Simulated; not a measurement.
## Molecular dynamics of F$_{3}$H$_{6}$NSi$_{2}$

The input (input.yaml):

```yaml
crystal:
  periodic: [false, false, false]
  atoms:
    - { symbol: Si, position_ang: [0.3868, -0.4954, -1.1069] }
    - { symbol: "N", position_ang: [1.1821, 0.8749, 0.3167] }
    - { symbol: F, position_ang: [-0.2773, -1.5542, -2.1383] }
    - { symbol: F, position_ang: [1.7324, -1.3301, -0.854] }
    - { symbol: F, position_ang: [0.6743, 0.6488, -2.1917] }
    - { symbol: H, position_ang: [0.0665, 0.728, 1.0212] }
    - { symbol: Si, position_ang: [-1.452, -0.3357, 0.7085] }
    - { symbol: H, position_ang: [1.2865, 1.8417, 0.0341] }
    - { symbol: H, position_ang: [1.9899, 0.5915, 0.8555] }
    - { symbol: H, position_ang: [-1.8024, 1.0214, 1.2261] }
    - { symbol: H, position_ang: [-1.0524, -1.1301, 1.8808] }
    - { symbol: H, position_ang: [-2.7343, -0.8607, 0.248] }
magnetization:
  spin_polarized: true
basis:
  gaussian: { orbitals: STO-3G }
hamiltonian:
  xc: b3lyp
  dispersion: d4
md:
  timestep: 0.5
  n_steps: 150
  ensemble: nve
  temperature: 300.0
  initial_velocities: maxwell_boltzmann
  seed: 614387
```

Command:

```bash
$ dft run input.yaml --threads 1 --pin off --max-ram 2048MiB --backend cpu --events-out ev --progress --plain --runs-dir out
```

It starts from a rough guess of a transition structure, not a stationary point.

Output, in part (step lines, the closing report, with atoms numbered from 0):

```
md step     0: t =     0.00 fs  T =   300.0 K  F+E_penalty+E_count = -25171.27918841 eV  E_kin = 0.387780 eV  conserved = -25170.89140842 eV  (25 SCF iters)
[... lines left out ...]
Total energy: -25171.89847167 eV, -925.0502067083 hartree
Atom 0 at     0.204656    -0.743885    -1.245231 Å, force    -1.977340    -0.750006     1.742175 eV/Å
Atom 1 at     1.956416     1.635336     0.499152 Å, force    -2.483567     4.461642     9.077269 eV/Å
Atom 2 at    -0.432963    -1.753136    -2.442315 Å, force     1.203757     1.031409     0.697472 eV/Å
Atom 3 at     1.583226    -1.345086    -0.512843 Å, force    -0.700889     0.325969    -1.065786 eV/Å
Atom 4 at     0.493610     0.804888    -1.728031 Å, force     0.460117    -0.298343    -0.486147 eV/Å
Atom 5 at     2.281024     2.576242     1.093469 Å, force    -0.777722    -3.442182    -2.641115 eV/Å
Atom 6 at    -1.456879    -0.507804     0.466925 Å, force     1.566019     0.748177     0.585036 eV/Å
Atom 7 at     1.518822     1.880720    -0.308929 Å, force    -3.503808     2.307819    -4.954020 eV/Å
Atom 8 at     2.679959     1.147344     0.162498 Å, force     6.626234    -3.549544    -1.637392 eV/Å
Atom 9 at    -1.272747     0.867827     0.994110 Å, force    -0.561458    -0.601873    -0.690363 eV/Å
Atom 10 at    -0.976950    -1.219145     1.646462 Å, force    -0.278461    -0.345707    -0.413488 eV/Å
Atom 11 at    -2.874202    -0.819545     0.288669 Å, force     0.427118     0.112639    -0.213642 eV/Å
Dipole moment:     0.171086     0.124368    -0.355274 e Å
```

The steps, from the saved trajectory:

| time (fs) | T (K) | potential energy less start (eV) | conserved less start (meV/atom) |
| --- | --- | --- | --- |
| 0.0 | 300 | 0.000 | 0.00 |
| 2.5 | 1153 | -1.119 | -1.35 |
| 5.0 | 603 | -0.379 | 1.04 |
| 7.5 | 1011 | -0.930 | -0.90 |
| 10.0 | 521 | -0.289 | -0.20 |
| 12.5 | 1266 | -1.266 | -1.37 |
| 15.0 | 708 | -0.516 | 0.93 |
| 17.5 | 1121 | -1.070 | -0.73 |
| 20.0 | 790 | -0.639 | -0.52 |
| 22.5 | 1272 | -1.276 | -1.63 |
| 25.0 | 1394 | -1.434 | -1.69 |
| 27.5 | 1117 | -1.055 | 0.12 |
| 30.0 | 1442 | -1.485 | -0.79 |
| 32.5 | 1405 | -1.441 | -1.02 |
| 35.0 | 1768 | -1.924 | -2.19 |
| 37.5 | 1217 | -1.187 | -0.10 |
| 40.0 | 1492 | -1.551 | -0.82 |
| 42.5 | 1111 | -1.051 | -0.26 |
| 45.0 | 1578 | -1.682 | -2.48 |
| 47.5 | 1048 | -0.978 | -0.94 |
| 50.0 | 1170 | -1.134 | -0.79 |
| 52.5 | 1094 | -1.029 | -0.21 |
| 55.0 | 1382 | -1.416 | -1.50 |
| 57.5 | 1479 | -1.547 | -1.92 |
| 60.0 | 992 | -0.897 | -0.27 |
| 62.5 | 1146 | -1.102 | -0.66 |
| 65.0 | 1159 | -1.122 | -0.97 |
| 67.5 | 1603 | -1.711 | -2.18 |
| 70.0 | 852 | -0.712 | 0.15 |
| 72.5 | 1250 | -1.240 | -1.04 |
| 75.0 | 781 | -0.619 | 0.22 |

All steps were run. The conserved energy stayed within 2.7 meV per atom of its start (net change 0.22 meV per atom), so there is no drift, though single steps change it by up to 26 meV in the whole system, a sign of fast motions only just resolved. The system heated up, since it started high on the potential surface and ran downhill. A run of 0.075 ps of so small a system gives no equilibrium averages. The orbitals stay closed-shell, which can raise the energy where a bond breaks towards radicals; this wasn't checked here. Limits of this set-up: minimal basis.

The step under study would form Si1–Si7, N2–H6 and break Si1–N2, H6–Si7. These pairs go: Si1–Si7 2.59 → 2.40 Å, N2–H6 1.33 → 1.16 Å, Si1–N2 2.13 → 3.43 Å, H6–Si7 1.88 → 4.89 Å. In the last frame they stand as after the step (other bonds may differ from the relaxed reactants and products). It ends as F3H3Si2 + H3N. Pairs count as bonded within 1.25 times the sum of covalent radii (0.12 Å more for H–H).

Last frame:

```xyz
12
Properties=species:S:1:pos:R:3
Si 0.205 -0.744 -1.245
N 1.956 1.635 0.499
F -0.433 -1.753 -2.442
F 1.583 -1.345 -0.513
F 0.494 0.805 -1.728
H 2.281 2.576 1.093
Si -1.457 -0.508 0.467
H 1.519 1.881 -0.309
H 2.680 1.147 0.163
H -1.273 0.868 0.994
H -0.977 -1.219 1.647
H -2.874 -0.820 0.289
```

Time of the run: 9.8 min on 1 thread of Arm Neoverse V2, on a shared host, peak memory 0.18 GiB.
